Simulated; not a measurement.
`[F][GaH][ZnH]` + `ClCCl` → `[F][GaH][Cl]` + `Cl[CH2][ZnH]` at 500 K and 1 bar (formal exchange of groups at a Ga–Zn bond).

Gas-phase electronic energies from the program, PBE0-D4/def2-TZVP geometries. CCSD(T)/CBS adds triple-zeta CCSD(T) − MP2 to the extrapolated MP2 energy (def2 sets, frozen cores). This one scheme is used for every species. For Ga outer-core shells are correlated without core-valence functions, which leaves a few kJ/mol of doubt a bond. Scalar relativity is left out up to krypton.

```json
{"species": "`[F][GaH][ZnH]`", "CCSD(T)/CBS energy (Eh)": "-3803.33961", "H − E (kJ/mol)": "72.2", "S (J/(mol·K))": "362.8"}
{"species": "`ClCCl`", "CCSD(T)/CBS energy (Eh)": "-958.80256", "H − E (kJ/mol)": "101.1", "S (J/(mol·K))": "300.0"}
{"species": "`[F][GaH][Cl]`", "CCSD(T)/CBS energy (Eh)": "-2484.20089", "H − E (kJ/mol)": "53.4", "S (J/(mol·K))": "328.5"}
{"species": "`Cl[CH2][ZnH]`", "CCSD(T)/CBS energy (Eh)": "-2277.98947", "H − E (kJ/mol)": "118.4", "S (J/(mol·K))": "339.9"}
```

H − E and S are ideal-gas, rigid-rotor, harmonic terms from PBE0-D4/def2-TZVP. 1 Eh = 2625.50 kJ/mol, R = 8.31446 J/(mol·K).

Q: By hand: ΔE, ΔH, ΔS and ΔG.

A: ΔE = (-2484.20089) + (-2277.98947) − (-3803.33961) − (-958.80256) = -0.04819 Eh = -126.5 kJ/mol. Δ(H − E) = 53.4 + 118.4 − 72.2 − 101.1 = -1.5, so ΔH = -128.0 kJ/mol. ΔS = 328.5 + 339.9 − 362.8 − 300.0 = 5.6 J/(mol·K). ΔG = -128.0 − 500 × (5.6)/1000 = -130.8 kJ/mol.

Q: By hand: the equilibrium constant, and the temperature at which ΔG would vanish if ΔH and ΔS stayed fixed.

A: log₁₀ K = −ΔG/(RT ln 10) = 13.7. ΔH and −TΔS have one sign here, so there is no such temperature. One of them is within its doubt of zero, so this could turn.

The number of gas molecules stays the same, so ΔS is small and ΔH decides. A doubt of 5 kJ/mol in ΔE shifts log₁₀ K by 0.5 here. These are equilibria of isolated gas molecules and say nothing of rates. Largest T1 diagnostic: 0.016 (customary marks: 0.02 for closed shells, 0.045 for open ones).

Wall times of runs on species here (4 to 6 atoms): PBE0-D4/def2-TZVP relaxation (4 runs), 8.5 to 17 s each; PBE0-D4/def2-TZVP vibrational analysis (4 runs), 12 to 61 s each. They ran on 2 to 4 threads of Arm Neoverse N1 or Arm Neoverse V2 (where recorded). Some hosts were shared, so the times are rough. The program was a development build.
